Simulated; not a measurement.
Species: Ir IV. Configuration: [Xe] 4f14 5d6.

Method: Dirac Kohn-Sham, PBE, spin-unpolarised, spherical densities, point nucleus; open shells fill j = l - 1/2 first; computed with a radial shooting solver on a logarithmic mesh with Libxc functionals.

Energy parts (eV):
part                       energy
total                  -485886.11
kinetic                 553912.17
electron-nucleus      -1217389.50
Hartree                 187060.73
exchange-correlation     -9469.51

Orbitals (lengths in bohr, moments of r in powers of bohr; <r^-3> diverges for s and p1/2; r(90%) holds 90 % of the orbital's charge):
orbital  occ.  eigenvalue (eV)  r(90%)  <r^-3>  small-component weight
1s1/2       2        -76052.67  0.0318       -                8.51e-02
2s1/2       2        -13319.73   0.114       -                1.94e-02
2p1/2       2        -12758.86   0.100       -                1.95e-02
2p3/2       4        -11131.05   0.111   18750                1.74e-02
3s1/2       2        -3139.113   0.279       -                6.44e-03
3p1/2       2        -2888.238   0.271       -                6.39e-03
3p3/2       4        -2531.803   0.292    4312                5.79e-03
3d3/2       4        -2113.687   0.265   750.2                5.68e-03
3d5/2       6        -2036.678   0.271   628.6                5.52e-03
4s1/2       2        -694.3070   0.608       -                2.16e-03
4p1/2       2        -588.5061   0.620       -                2.06e-03
4p3/2       4        -504.2070   0.668    1022                1.84e-03
4d3/2       4        -330.9887   0.706   158.0                1.64e-03
4d5/2       6        -315.3429   0.722   129.5                1.58e-03
5s1/2       2        -128.9292    1.40       -                5.21e-04
5p1/2       2         -95.6410    1.54       -                4.41e-04
4f5/2       6         -95.0712   0.862   25.74                1.19e-03
4f7/2       8         -91.9502   0.875   24.49                1.17e-03
5p3/2       4         -81.9206    1.68   163.7                3.77e-04
5d3/2       4         -37.5095    2.31   14.95                2.16e-04
5d5/2       2         -36.0670    2.38   11.99                2.04e-04
6s1/2       0         -31.3044    3.43       -                9.59e-05
6p1/2       0         -23.9012    3.98       -                7.23e-05
6p3/2       0         -22.0496    4.25   22.68                6.43e-05

The highest occupied level is 5d5/2 at -36.067 eV. The density falls to 0.001 e/bohr^3 at r = 3.37 bohr. Summed over all electrons, <r^2> = 37.23 bohr^2, which gives a Langevin (diamagnetic) susceptibility term of -29.5 x 10^-6 cm^3/mol. For comparison, the ionisation energy in NIST's Atomic Spectra Database is 40 eV (theoretical). In exact Kohn-Sham theory the highest level is minus the ionisation energy, but local and semilocal functionals leave it too shallow, through self-interaction and a potential that decays too fast; potentials with the right tail come closer.

Beside tabulated values, note that spin-unpolarised runs miss the spin-polarisation part of the exchange energy of open shells.

Cost: the calculation behind this needed 0.21 s of wall time on one thread (processor not recorded).
